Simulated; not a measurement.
Trial structure: [SiHCl]+ (intended: bonds Si1–H2, Si1–Cl3), every atom displaced at random, sigma 0.20 A.

```xyz
3

Si     0.2432     0.2821     0.8057
H      1.0712    -0.4395    -0.3614
Cl    -1.3145     0.1574    -0.4443
```
Charge +1, spin multiplicity 2.

Level of theory: PBE-D3(BJ)/def2-TZVP, unrestricted.

After 7 energy evaluations the energy has fallen by 8.82 kcal/mol and the intended bonds are there. The end point (Cs): minimum.

Final geometry:
Bonds (Å): Si1–H2 1.523, Si1–Cl3 1.972; angles (°): H2–Si1–Cl3 115.2.

At the end point <S²> = 0.75. Bonds are judged by distance (1.2 times the sum of covalent radii, 1.32 for bridging hydrogen, 1.5 where pieces are held stiffly; atoms across a flat four-ring of two O, N, S or halogen bridges, and doubly bridged s-block atoms, are not joined).

The first relaxation and Hessian took about 12 core-seconds (a rough figure).
